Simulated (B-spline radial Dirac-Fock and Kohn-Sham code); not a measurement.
## Electron momentum distribution of Np⁶⁵⁺: Compton profiles

System: neptunium as Np⁶⁵⁺, configuration 1s2 2s2 2p6 3s2 3p6 3d10.

Calculated with a radial B-spline solver, using the impulse approximation on Dirac-Fock densities. pz is in atomic units of momentum; subshell profiles are per electron, for a selection of subshells; open shells are spread over both j values by their weights.

```
 pz   J total  J 1s1/2   J 3s1/2   J 3d3/2   J 3d5/2
  0    0.7062  0.00730    0.0554    0.0231    0.0238
  1    0.7044  0.00730    0.0546    0.0231    0.0238
1.2    0.7036  0.00730    0.0542    0.0231    0.0238
1.4    0.7026  0.00730    0.0538    0.0231    0.0238
1.6    0.7015  0.00730    0.0533    0.0231    0.0238
1.8    0.7003  0.00729    0.0528    0.0231    0.0238
  2    0.6989  0.00729    0.0522    0.0231    0.0238
2.5    0.6948  0.00729    0.0504    0.0231    0.0238
  3    0.6897  0.00728    0.0484    0.0231    0.0238
  4    0.6768  0.00727    0.0436    0.0231    0.0238
  5    0.6601  0.00725    0.0381    0.0231    0.0238
  7    0.6165  0.00721    0.0269    0.0229    0.0236
 10    0.5306  0.00711    0.0135    0.0219    0.0225
 15    0.3729  0.00688   0.00506    0.0176    0.0177
 20    0.2466  0.00659   0.00451    0.0116    0.0113
 30    0.1113  0.00583   0.00254   0.00356   0.00321
 40   0.05604  0.00497  0.000682  0.000959  0.000802
 60   0.01917  0.00334  0.000143  8.56e-05  6.20e-05
100  0.004671  0.00135  9.08e-05  2.26e-06  1.23e-06
```

J(0) = 0.7062. The 3p3/2 subshell gives the largest part, 20 %.

Mean momentum ⟨p⟩ by subshell (a.u.): 1s1/2 114, 2s1/2 40.5, 2p1/2 52.5, 2p3/2 42.0, 3s1/2 20.6, 3p1/2 24.4, 3p3/2 21.4, 3d3/2 25.6, 3d5/2 24.6.
